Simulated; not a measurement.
Consider the redistribution: `C=C(F)[SeH]` + `O[Si](O)(F)[SiH3]` → `O[Si](O)(F)[SeH]` + `C=C(F)[SiH3]`.

Isolated molecules relaxed with PBE0-D4/def2-TZVP; ΔE leaves out vibrations. CCSD(T)/CBS adds triple-zeta CCSD(T) − MP2 to the extrapolated MP2 energy (def2 sets, frozen cores). Functionals use def2-TZVPP. For Se outer-core shells are correlated without core-valence functions, which leaves a few kJ/mol of doubt a bond. Scalar relativity is left out up to krypton. Each species was taken in one conformer, which may not be the lowest.

```csv
level,ΔE (kJ/mol)
r2SCAN0-D4,-107.5
ωB97X-V,-102.1
r2SCAN,-102.3
HF/CBS(def2),-119.0
```

(1) What does CCSD(T)/CBS give? (Estimate.)

Largest T1 diagnostic among the species: 0.013.

Answers

(1) Computed: -109.0 kJ/mol. The listed levels differ from it by 1.5, 6.9, 6.7, -10.0 kJ/mol.

Leaving LDA and LC-ωPBE aside and taking each functional with its dispersion term where it has one, the values, not all of them listed here, spread over 21.3 kJ/mol, from BHLYP-D4 to PBE-D4. At CCSD(T), def2-SVP lies +6.6 kJ/mol from the extrapolated value and def2-TZVPP +5.9 kJ/mol.

CCSD(T)/CBS has its own doubt, a few kJ/mol and more with outer-core shells, so smaller differences from it don't rank the levels.

Wall times of runs on species here (7 to 10 atoms): LC-wPBE/def2-TZVPP single point (3 runs), 1.7 to 2.9 s each; PBE0-D4/def2-TZVP vibrational analysis (4 runs), 60 s to 2.4 min each. They ran on 2 to 4 threads of Arm Neoverse V1 or Arm Neoverse V2 (where recorded). Some hosts were shared with other jobs. The program was a development build.
